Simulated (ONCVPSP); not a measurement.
**thulium (Tm): ONCV pseudisation with PBE, fully relativistic reference atom.**

thulium, optimised norm-conserving Vanderbilt (ONCV), made with ONCVPSP 4.0.1 (PBE, fully relativistic). Core [Kr] 4d10 5s2, reference 4f13 5p6 6s2. Waves: 6s: rc 2.40 bohr, ncon 5, nbas 10, qcut 3.4 1/bohr, 2 projectors, debl 2.8 Ha; 5p: rc 1.85 bohr, ncon 4, nbas 7, qcut 8 1/bohr, 3 projectors, debl 2.9 Ha; d scattering state at 0.11 Ha: rc 2.50 bohr, ncon 4, nbas 7, qcut 4.1 1/bohr, 1 projector; 4f: rc 1.15 bohr, ncon 4, nbas 9, qcut 16.8 1/bohr, 1 projector. Local part: polynomial inside 1.10 bohr (lpopt 5, dvloc0 4 Ha). Core correction: Teter function, fcfact 5.25, rcfact 1.25.

Open shells are filled in proportion to 2j + 1.

All-electron outer shells of the reference configuration (PBE, scalar-relativistic, ld1.x):

| shell | level (eV) | outermost node (bohr) | outermost maximum (bohr) |
| --- | --- | --- | --- |
| 5p | -26.90 | 0.63 | 1.26 |
| 6s | -3.87 | 1.49 | 3.33 |
| 4f | -3.09 | – | 0.50 |

Task: Is a potential produced?

Result: No. ONCVPSP 4.0.1 stopped with "optimize: ERROR ps0norm > uunorm, code will stop": the continuity conditions at rc already need more norm inside rc than the all-electron wave has, so norm conservation cannot be met. It happened in the s channel.

Cost: the ONCVPSP run behind this lasted 0.52 s of wall time on one thread (processor not recorded).
